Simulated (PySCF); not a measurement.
Someone meant to run PySCF with BLYP/6-31G on C₂H₄O₂, charge -1, doublet, at a GFN2-xTB geometry (a state made from the parent by changing its charge; the spin is typed, not shown lowest) (in this run its highest filled SCF level lies above zero, so its values depend strongly on the basis, on diffuse functions most of all).

PySCF was given this input:
```python
from pyscf import gto, scf, dft

mol = gto.M(
    atom='''
C    -1.36059689   -0.36123287    0.11215440
C     0.00602229    0.30941750    0.05000233
O     0.96225085   -0.51607756    0.83658123
O     0.47334909    0.80425830   -1.05068424
H    -2.10577931    0.30955893   -0.31843029
H    -1.41225148   -1.32002693   -0.43922690
H    -1.62321406   -0.56690330    1.15273752
''',
    basis='6-31g',
    charge=-1,
    spin=1,
    verbose=5,
)

mf = dft.UKS(mol)
mf.xc = 'blyp'
mf.kernel()
```

The log (banner, timings and long lists left out):

```
Traceback (most recent call last):
  File "input.py", line 3, in <module>
  File "site-packages/pyscf/gto/mole.py", line 119, in M
  File "site-packages/pyscf/gto/mole.py", line 2604, in build
  File "site-packages/pyscf/gto/mole.py", line 2392, in nelec
RuntimeError: Electron number 32 and spin 1 are not consistent
Note mol.spin = 2S = Nalpha - Nbeta, not 2S+1
```

Question: Find the mistake and give the fix.

Answer: The line of atom 8 (H) was lost. The program stops before any SCF cycle: `RuntimeError: Electron number 32 and spin 1 are not consistent`. Mend: put the missing hydrogen line back.
```diff
+H     1.78389279   -0.41718237    0.34480342
 ''',
```
The mended run converges to -228.87563 Eh.
